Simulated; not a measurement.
Isomers of GeH6OSi, B3LYP-D3(BJ)/def2-TZVP minima; one conformer of each, the lowest of an xTB search, which can miss the lowest at this level.

A: [O]([GeH3])[SiH3]

B: [SiH2](O)[GeH3]

Codes used: the program with Gaussian orbitals.

Rank these by electronic energy (lowest first), as SCS-MP2/def2-SVP gives it.

A (0.0 kJ/mol), B (55.4 kJ/mol)
